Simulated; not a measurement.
Calculated with an electronic-structure code (gas phase, PBE0-D4/def2-TZVP geometries, no zero-point term in ΔE). CCSD(T)/CBS adds triple-zeta CCSD(T) − MP2 to the extrapolated MP2 energy (def2 sets, frozen cores). This one scheme is used for every species. For Ge outer-core shells are correlated without core-valence functions, which leaves a few kJ/mol of doubt a bond. Scalar relativity is left out up to krypton. One conformer a species, not always the lowest. Close contacts that the SMILES don't draw, and that count in the energies: H···B 1.34 Å in `BB[SiH2]O`.

`O[SiH2][BH][GeH3]` + BH₃ → `BB[SiH2]O` + GeH₄  (formal exchange of groups at a B–Ge bond)

```csv
species,CCSD(T)/CBS(def2) energy (Eh)
`O[SiH2][BH][GeH3]`,-2469.36569
BH₃,-26.55200
`BB[SiH2]O`,-417.43624
GeH₄,-2078.49493
```

Task: Work out ΔE.

Result: ΔE = (-417.43624) + (-2078.49493) − (-2469.36569) − (-26.55200) = -0.01348 Eh = -35.4 kJ/mol.

Largest T1 diagnostic among the species: 0.013.

In def2-TZVPP, CCSD(T) changes the Hartree–Fock value by −78.1 kJ/mol (the triples alone add −13.3 kJ/mol) and MP2 changes it by −90.6 kJ/mol. Leaving LDA and LC-ωPBE aside and taking each functional with its dispersion term where it has one, the values, not all of them listed here, spread over 62.0 kJ/mol, from PBE-D4 to BHLYP-D4. LDA lies −37.4 kJ/mol from PBE without D4. At CCSD(T), def2-SVP lies +9.5 kJ/mol from the extrapolated value and def2-TZVPP +4.6 kJ/mol.

Wall times of runs on species here (4 to 11 atoms): CCSD(T)/def2-SVP single point (4 runs), 0.3 to 6 s each; PBE0-D4/def2-TZVPP single point (4 runs), 0.45 to 2.8 s each; PBE0-D4/def2-TZVP relaxation (4 runs), 2 to 64 s each; PBE0-D4/def2-TZVP vibrational analysis (4 runs), 3.5 s to 2.2 min each. They ran on 2 to 4 threads of Arm Neoverse V2 or virtual AMD Turin (where recorded). Some hosts were shared, and the program was a development build.
